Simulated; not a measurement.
Reactions of C3H5BF2 (`C=CCB(F)F`).

Program: an electronic-structure code. Geometries: PBE0-D4/def2-TZVP. ΔE: electronic, gas phase. CCSD(T)/CBS adds triple-zeta CCSD(T) − MP2 to the extrapolated MP2 energy (def2 sets, frozen cores). This one scheme is used for every species. Functionals use def2-TZVPP. B3LYP here is the variant with VWN-RPA as its local correlation; programs differ in this. For Se outer-core shells are correlated without core-valence functions, which leaves a few kJ/mol of doubt a bond. Scalar relativity is left out up to krypton. One conformer a species, not always the lowest.

| reaction | B3LYP-D4 (eV) | MP2/CBS(def2) (eV) | CCSD(T)/CBS(def2) (eV) |
| --- | --- | --- | --- |
| `C=CCB(F)F` + `CC(=O)O` → `CC(=O)OB(F)F` + `C=CC` | -0.86 | -0.81 | -0.83 |
| `C=CCB(F)F` + `N=C[SeH]` → `C=C/N=C\[SeH]` + `CB(F)F` | -0.20 | -0.19 | -0.13 |
| `C=CCB(F)F` + CH₄ → `CCB(F)F` + `C=C` | 0.23 | 0.23 | 0.20 |
| `C=CCB(F)F` + `Cl[SiH](Cl)Cl` → `FB(F)[Si](Cl)(Cl)Cl` + `C=CC` | 0.28 | 0.39 | 0.36 |
| `C=CCB(F)F` + `CCS` → `C=CSCC` + `CB(F)F` | -0.19 | -0.21 | -0.14 |
| `C=CCB(F)F` + `C=[CH][Al]([F])[F]` → `C=CB(F)F` + `C=C[CH2][Al]([F])[F]` | -0.04 | -0.07 | -0.04 |
| `C=CCB(F)F` + `CCNCC` → `C=CCN(CC)CC` + `FBF` | 0.66 | 0.60 | 0.64 |
| `C=CCB(F)F` + `CO[SiH2]OC` → `C=CC[SiH](OC)OC` + `FBF` | -0.01 | -0.04 | 0.00 |
| `C=CCB(F)F` + CH₃SH → `CSB(F)F` + `C=CC` | -0.62 | -0.63 | -0.59 |
| `C=CCB(F)F` + H₂O → `OB(F)F` + `C=CC` | -1.30 | -1.23 | -1.23 |

Largest T1 diagnostic: 0.015, for `CC(=O)O`.

Wall-clock times of runs on species here (3 to 23 atoms): PBE0-D4/def2-TZVPP single point (26 runs), 0.2 to 9.5 s each on 2 to 4 threads, plus one NVIDIA H100 GPU for 3 of the runs; PBE0-D4/def2-TZVP vibrational analysis (22 runs), 0.8 s to 4.8 min each on 2 to 4 threads, plus one NVIDIA H100 GPU for one of the runs. They ran on various AMD EPYC, Arm Neoverse and Intel Xeon processors (where recorded). Some hosts and some GPUs were shared with other jobs. The program was a development build.
